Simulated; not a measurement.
An input meant for C₁₀H₁₂CuF₆O₆ (charge 0, doublet; atoms displaced at random, 0.03 Å in each coordinate).

```yaml
crystal:
  periodic: [true, true, true]
  atoms:
    - {symbol: Cu, position_ang: [1.088132, 0.211827, 0.457778]}
    - {symbol: O, position_ang: [0.194223, -1.392869, 3.103971]}
    - {symbol: H, position_ang: [0.557694, -1.951451, 2.473085]}
    - {symbol: H, position_ang: [-0.504029, -0.946235, 2.639274]}
    - {symbol: O, position_ang: [1.883019, 0.330155, 2.235397]}
    - {symbol: H, position_ang: [1.343328, -0.227113, 2.862845]}
    - {symbol: H, position_ang: [1.691777, 1.275823, 2.526303]}
    - {symbol: O, position_ang: [-0.984400, 0.148631, 1.235301]}
    - {symbol: C, position_ang: [-1.789002, 1.095306, 0.973465]}
    - {symbol: C, position_ang: [-3.255404, 0.825875, 1.340929]}
    - {symbol: C, position_ang: [-1.411054, 2.373199, 0.400334]}
    - {symbol: C, position_ang: [-0.096101, 2.772410, 0.191533]}
    - {symbol: C, position_ang: [0.116231, 4.188440, -0.307099]}
    - {symbol: F, position_ang: [0.860490, 4.941002, 0.569427]}
    - {symbol: F, position_ang: [-1.120843, 4.854593, -0.571859]}
    - {symbol: F, position_ang: [0.740517, 4.180240, -1.521169]}
    - {symbol: O, position_ang: [1.008813, 2.156940, 0.374725]}
    - {symbol: H, position_ang: [-3.376862, 0.681257, 2.432886]}
    - {symbol: H, position_ang: [-3.602358, -0.161969, 0.880138]}
    - {symbol: H, position_ang: [-3.916391, 1.630827, 1.001278]}
    - {symbol: H, position_ang: [-2.213349, 3.034031, 0.151182]}
    - {symbol: O, position_ang: [1.291833, -1.745463, 0.597589]}
    - {symbol: C, position_ang: [1.168233, -2.578658, -0.386356]}
    - {symbol: C, position_ang: [1.341859, -4.055092, -0.010425]}
    - {symbol: C, position_ang: [0.853451, -2.250799, -1.727659]}
    - {symbol: C, position_ang: [0.788770, -0.947942, -2.116997]}
    - {symbol: C, position_ang: [0.547119, -0.688340, -3.689628]}
    - {symbol: F, position_ang: [-0.741322, -0.111547, -3.847296]}
    - {symbol: F, position_ang: [0.505486, -1.839568, -4.404423]}
    - {symbol: F, position_ang: [1.460201, 0.113160, -4.181384]}
    - {symbol: O, position_ang: [0.809294, 0.155329, -1.517457]}
    - {symbol: H, position_ang: [0.432902, -4.329040, 0.675458]}
    - {symbol: H, position_ang: [2.285714, -4.175448, 0.579429]}
    - {symbol: H, position_ang: [1.245327, -4.787197, -0.898770]}
    - {symbol: H, position_ang: [0.923577, -3.109306, -2.482004]}
basis:
  gaussian: {orbitals: 6-31G}
magnetization: {spin_polarized: true, initial_magnetization: 1}
hamiltonian: {xc: {name: wPBEh}, pseudopotentials: {relativity: none}}
scf: {lower_state_search: off}
```

```sh
$ dft run in.yaml --threads 2 --pin off --events-out ev --progress --plain --max-ram 32768MiB --backend cuda --devices 0, --max-vram 18GiB
```

Task: Predict how the program answers.

Result: The program refused the input. The species is marked periodic without a cell.
```
Error: YAML parse error: error: line 2 column 3: crystal: missing field `lattice` (a structure is typed as `lattice` and `atoms`, a molecule's as `atoms` in Å alone, or read from a run's directory, `checkpoint`)
 --> <input>:2:3
1 | crystal:
2 |   periodic: [true, true, true]
3 |   atoms:
4 |     - {symbol: Cu, position_ang: [1.088132, 0.211827, 0.457778]}
```

The run behind this (35 atoms in its input) lasted 0.05 s of wall time on one NVIDIA H100 GPU, with 2 threads of AMD EPYC 7R13. The host and GPU were shared, so the time is rough. The program was a development build.
